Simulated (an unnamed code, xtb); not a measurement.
One start, two levels: Al(Me)2(OSiH3) (intended: SMILES [CH3][Al]([CH3])[O][SiH3]), every atom displaced at random, sigma 0.40 A.

```xyz
14

Al    -0.2395    -0.3212     0.3970
C     -1.4353     1.0985    -0.7645
H     -1.8289     1.6265    -1.2007
H     -2.1030     1.5126    -0.1650
H     -2.5482     1.0327    -2.0509
C      0.0437     0.3784     2.1342
H      1.0042     0.8134     2.5044
H     -1.0510     0.1824     3.1741
H      0.7611     1.3104     3.4337
O      0.6652    -0.4882    -1.1095
Si     1.7941    -1.1233    -2.5411
H      2.3641    -2.3962    -0.1574
H      2.3420    -1.1706    -1.7156
H      0.2317    -2.4554    -1.9386
```
Charge 0, spin multiplicity 1.

With GFN2-xTB (xtb) the first stationary point (minimum of the loosely bound pieces) lies 676.4 kcal/mol below the start; it ends as a complex of C2H7AlOSi + H2 (closest contact Si11···H13 2.7 Å), SMILES [CH3][Al]([CH3])[O][SiH].[H][H]; point group C1.

What does PBE0/def2-TZVP, restricted (unnamed code) give from the same start?

The same connectivity: the first stationary point (very flat minimum (lowest mode 14 cm⁻¹; its symmetry is not resolved)) lies 682.7 kcal/mol below the start; it ends as a complex of C2H7AlOSi + H2 (closest contact H12···H14 2.3 Å), SMILES [CH3][Al]([CH3])[O][SiH].[H][H]; point group C1.
Distances (Å): Al1–C2 1.947, Al1–C6 1.947, Al1–O10 1.703, C2–H3 1.095, C2–H4 1.093, C2–H5 1.094, C6–H7 1.092, C6–H8 1.095, C6–H9 1.095, O10–Si11 1.628, Si11–H14 1.549, H12–H13 0.756; angles (°): C2–Al1–C6 125.2, C2–Al1–O10 116.9, C6–Al1–O10 117.9, Al1–C2–H3 110.7, Al1–C2–H4 112.6, Al1–C2–H5 111.2, H3–C2–H4 107.5, H3–C2–H5 106.5, H4–C2–H5 108.0, Al1–C6–H7 112.7, Al1–C6–H8 110.9, Al1–C6–H9 111.1, H7–C6–H8 107.7, H7–C6–H9 107.9 (the first ones only); closest contact between the pieces: H12···H14 2.32. Distances between the pieces and their soft modes are only loosely converged.
PBE0: Another start of this set ends 50.7 kcal/mol lower at this level (the intended structure, SMILES [CH3][Al]([CH3])[O][SiH3]; C1). Bonds are judged by distance (1.2 times the sum of covalent radii, 1.32 for bridging hydrogen, 1.5 where pieces are held stiffly; atoms across a flat four-ring of two O, N, S or halogen bridges, and doubly bridged s-block atoms, are not joined).
